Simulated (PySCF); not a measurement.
Two species compared at the same levels of theory.

First species: N-formylpiperidine, C₆H₁₁NO.
SMILES: `O=CN1CCCCC1`

Second species: InEt2(CH2SiH3), C₅H₁₅InSi.
SMILES: `C[CH2][In]([CH2]C)[CH2][SiH3]`

Levels: CAM-B3LYP/def2-SVPD for HOMO energy, LUMO energy, HOMO–LUMO gap and static isotropic polarisability; TDDFT CAM-B3LYP/def2-SVPD for lowest singlet excitation; TDA CAM-B3LYP/def2-SVPD for lowest triplet excitation (Tamm–Dancoff). Geometries: PBE0-D3(BJ)/def2-SVP. All species are isolated and taken at one optimised geometry (atoms past krypton carry core potentials, spin–orbit coupling is left out); the electronic structure was computed with PySCF and density fitting.

Values for the first species:

```
HOMO energy                              : -8.39 eV
LUMO energy                              : 1.12 eV
HOMO–LUMO gap                            : 9.51 eV
Lowest singlet excitation                : 5.75 eV
Lowest triplet excitation (Tamm–Dancoff) : 5.02 eV
Static isotropic polarisability          : 81.0 au
```

Problem. Estimate the same properties for the second species, and the change in each.

Solution. 
| property | first | second | second less first |
| --- | --- | --- | --- |
| HOMO energy | -8.39 eV | -7.95 eV | +0.44 eV |
| LUMO energy | 1.12 eV | -0.29 eV | -1.41 eV |
| HOMO–LUMO gap | 9.51 eV | 7.66 eV | -1.85 eV |
| lowest singlet excitation | 5.75 eV | 4.34 eV | -1.41 eV |
| lowest triplet excitation (Tamm–Dancoff) | 5.02 eV | 4.11 eV | -0.91 eV |
| static isotropic polarisability | 81.0 au | 128.3 au | +47.3 au |

On the first: The 10 singlets span 5.75 to 8.40 eV, and their oscillator strengths add up to 0.45. S1 lies 3.76 eV below the HOMO–LUMO gap; its leading configuration is HOMO−1→LUMO+1, weight 0.40, beside HOMO−1→LUMO+4, weight 0.36.

On the second: S1 lies 3.32 eV below the HOMO–LUMO gap; its leading configuration is HOMO→LUMO, weight 0.97. The 10 singlets span 4.34 to 7.32 eV, and their oscillator strengths add up to 0.47. Atoms past krypton carry effective core potentials; spin–orbit coupling is left out.

One conformer stands for the species.

Of two timed runs behind this (TDDFT CAM-B3LYP/def2-SVPD; inputs of 19 to 22 atoms), the shorter took 3.5 min of wall time and the longer 4.7 min, on one thread of AMD EPYC (where recorded). Some hosts were shared with other jobs, which can slow a run.
